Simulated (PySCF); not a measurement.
# A series of derivatives of [GeH4]

Parent skeleton `[GeH4:1]`; one hydrogen on atom 1 is replaced by X. Hydrogens on one atom are averaged.

Method: PBE0-D3(BJ)/def2-SVP geometry, σ from GIAO-PBE0/pcSseg-1, in PySCF 2.14.0 with density-fitted response routines (one averaged value for each set of equivalent atoms, non-relativistic, single conformer, isolated molecule).

δ = σ(ref) − σ, references computed at the same level: GeMe4 for $^{73}$Ge (σ = 1330.28 ppm); $^{1}$H (σ = 31.27 ppm) against TMS.

Parent (X = H): Ge1 -327.4, H(Ge1) 3.61 ppm. Effects are Δδ = δ(X) − δ(H), positive for deshielding.

Q: Order these by the shift of Ge1, most shielded first.
A. X = CH2NH2
B. X = CCl3
C. X = CH=NMe

A: C (+25.9 ppm), A (+106.8 ppm), B (+196.6 ppm).

Q: Order these by the shift of H(Ge1), most shielded first.
A. X = CH2NH2
B. X = CCl3
C. X = CH=NMe

A: A (+0.21 ppm), C (+0.50 ppm), B (+1.04 ppm).

Run times: 4 timed runs behind this (PBE0/pcSseg-1 NMR shielding; inputs of 5 to 11 atoms) took 1.5 to 15 s of wall time each, on one thread (processor not recorded).
